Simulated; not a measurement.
Gas-phase electronic energies from the program, PBE0-D4/def2-TZVP geometries. CCSD(T)/CBS adds triple-zeta CCSD(T) − MP2 to the extrapolated MP2 energy (def2 sets, frozen cores). Functionals use def2-TZVPP. For Ga outer-core shells are correlated without core-valence functions, which leaves a few kJ/mol of doubt a bond. Scalar relativity is left out up to krypton. Each species was taken in one conformer, which may not be the lowest. Close contacts that the SMILES don't draw, and that count in the energies: Ga···O 2.50 Å in `O=C(O)[CH2][GaH2]`.

Consider the ligand exchange at a Ga–C bond: `O=C(O)[CH2][GaH2]` + `[CH3][AlH][OH]` → `[CH3][AlH][O][GaH2]` + `CC(=O)O`.

CCSD(T)/CBS gives -78.8 kJ/mol.

Q: Another level gave -90.0 kJ/mol. Which?
A. PBE0-D4/def2-TZVPP
B. r2SCAN-D4/def2-TZVPP
C. BHLYP/def2-TZVPP
D. B2PLYP/def2-TZVPP

A: D. B2PLYP -90.0, PBE0-D4 -76.8, r2SCAN-D4 -81.1, BHLYP -95.2 kJ/mol.

Largest T1 diagnostic among the species: 0.015.

In def2-TZVPP, CCSD(T) changes the Hartree–Fock value by +26.1 kJ/mol (the triples alone add +3.0 kJ/mol) and MP2 changes it by +27.3 kJ/mol. From BLYP to BHLYP (50 % exact exchange), in def2-TZVPP and without D4, ΔE moves by −4.3 kJ/mol. At CCSD(T), def2-SVP lies −18.8 kJ/mol from the extrapolated value and def2-TZVPP −3.7 kJ/mol.

CCSD(T)/CBS has its own doubt, a few kJ/mol and more with outer-core shells, so smaller differences from it don't rank the levels.

Wall times of runs on species here (8 to 10 atoms): CCSD(T)/def2-SVP single point (4 runs), 1.3 to 10 s each; r2SCAN-D4/def2-TZVPP single point (4 runs), 1.6 to 6.5 s each; PBE0-D4/def2-TZVP relaxation (4 runs), 19 to 51 s each; PBE0-D4/def2-TZVP vibrational analysis (4 runs), 43 s to 2.9 min each. They ran on 2 to 4 threads of AMD EPYC 9R45 or Arm Neoverse V2 (where recorded). Some hosts were shared with other jobs. The program was a development build.
